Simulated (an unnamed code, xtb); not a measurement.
A geometry optimisation of C2H7AlB with r2SCAN-D4/def2-SVP

The starting geometry of this gas-phase doublet was built from a drawn formula by distance geometry and a force field; its bonds are those of `[BH][CH2][AlH][CH3]`.

```yaml
atoms:
  - { symbol: C, position_ang: [-0.9286, 2.3591, -0.5332] }
  - { symbol: C, position_ang: [0.0171, -0.8163, -1.3795] }
  - { symbol: Al, position_ang: [-0.7680, 0.3975, -0.0566] }
  - { symbol: B, position_ang: [-1.5570, 3.1339, 0.6520] }
  - { symbol: H, position_ang: [-1.7806, 4.2852, 0.6004] }
  - { symbol: H, position_ang: [0.0521, 2.7783, -0.7681] }
  - { symbol: H, position_ang: [-1.5703, 2.4296, -1.4470] }
  - { symbol: H, position_ang: [-1.2674, -0.1317, 1.3178] }
  - { symbol: H, position_ang: [0.8927, -1.2977, -0.9304] }
  - { symbol: H, position_ang: [-0.7667, -1.6186, -1.6573] }
  - { symbol: H, position_ang: [0.2479, -0.3090, -2.3289] }
```

Q: Where would you expect an optimisation with r2SCAN-D4/def2-SVP to take it?

A: A new bond forms, giving a structure given below by its coordinates. Contacts that close: Al3–B4 (2.93 → 2.24 Å).

The energy falls by 0.94 eV over 30 steps:

```
step  E − E(last) (eV)
   1             0.935
   4             0.697
   7             0.454
  11             0.275
  14             0.233
  17             0.111
  20             0.023
  24             0.004
  27             0.001
  30             0.000
```

Final geometry (Å):

```xyz
11

C    -1.1300    2.5169   -1.0115
C     0.1253   -0.5967   -1.0410
Al   -1.1156    0.5851   -0.1006
B    -0.7035    2.7373    0.3657
H    -0.9836    3.3538    1.3562
H    -0.4729    2.0774   -1.7783
H    -1.9892    3.0591   -1.4409
H    -2.2827    0.0473    0.8385
H     0.4964   -1.3982   -0.3799
H    -0.3765   -1.1008   -1.8874
H     1.0035   -0.0710   -1.4514
```

From the same start GFN2-xTB reaches the same bonding as this run.

The end wasn't checked by frequencies. Open shells are spin-unrestricted. Run with the unnamed code, 2.3 min on 2 threads of Intel(R) Xeon(R) Platinum 8488C (Sapphire Rapids) (shared host).
